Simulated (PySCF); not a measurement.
Orbital gap (eV) of eight silicon and germanium compounds: PBE beside M06-2X, computed with PySCF for isolated molecules in the bases named; differences from unrounded values. The eight are the first of their class met in an unordered collection, after screening for sound electronic states; none was chosen by its value. Each molecule has one DFT geometry for both levels.

```csv
molecule,basis,M06-2X,PBE,difference
"C4H8OSi, SMILES OCCC#C[SiH3]",def2-TZVP,9.82,5.47,-4.35
"GeH₂ClBr, SMILES [GeH2]([Br])[Cl]",def2-TZVPD,9.53,5.19,-4.34
"C2H5ClO2Si, SMILES C=C(Cl)[SiH](O)O",def2-TZVP,9.01,4.77,-4.24
"C₄H₁₁NSi, SMILES C(C)(C)=N[SiH2]C",def2-TZVP,8.46,3.76,-4.70
"C₂H₁₂OSi₃, SMILES [SiH3][SiH2]O[C@@H](C)[SiH3]",def2-TZVP,9.37,5.25,-4.11
"C4H11NSi, SMILES C(C)/N=C(\C)[SiH3]",def2-TZVP,8.49,3.75,-4.73
"CH8F2Si3, SMILES F[Si@H]([SiH2]CF)[SiH3]",def2-TZVP,8.69,4.87,-3.83
"FGeH5SSi, SMILES F[SiH2][S][GeH3]",def2-TZVP,9.29,5.13,-4.16
```

PBE lies below M06-2X in 8 and above it in 0 of the eight; the mean signed difference is -4.31 and the largest -4.73 eV.
